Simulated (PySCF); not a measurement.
Trends in electronic spectra. Theory: TDDFT B3LYP/def2-SVPD, vertical, gas phase, core orbitals frozen in the response in PySCF. Geometries: GFN2-xTB; one conformer of each isolated species. Triplets are in the Tamm–Dancoff approximation. 'Strongest' means the level of largest summed f among the lowest 8 singlets; it needn't be the same kind of state in each.

Problem. Rank by computed lowest singlet excitation energy, highest first.
A. `OCC1C=CC=C1`
B. `C(C(=O)C)C#CC`
C. `C=C[C@@H]1C=COC1`
D. `C(=C=CC)C(=O)C`
E. `O[C@@H]1[C@H]2C=CC[C@@H]12`

Solution. E (5.62 eV), C (5.08 eV), A (4.81 eV), B (4.37 eV), D (3.75 eV).

```
                    SMILES  S1 (eV)  α (au)  strongest (eV)  T1 (eV)  f (S1)  HOMO (eV)  S1 mainly
O[C@@H]1[C@H]2C=CC[C@@H]12     5.62    69.4            5.74     4.10   0.051      -6.23  H→L (55%)
          C=C[C@@H]1C=COC1     5.08    73.8            6.71     3.98   0.043      -6.11  H→L (95%)
               OCC1C=CC=C1     4.81    71.7            4.81     3.03   0.056      -6.35  H→L (97%)
               CC#CCC(C)=O     4.37    74.9            6.61     3.85   0.000      -6.86  H→L (89%)
              CC=C=CC(C)=O     3.75    81.3            6.25     3.31   0.000      -6.91  H→L (97%)
```

H and L stand for HOMO and LUMO.

Timing: 5 timed runs behind this (TDDFT B3LYP/def2-SVPD; inputs of 15 atoms) took 28 to 41 s of wall time each (median 31 s), on one thread (processor not recorded).
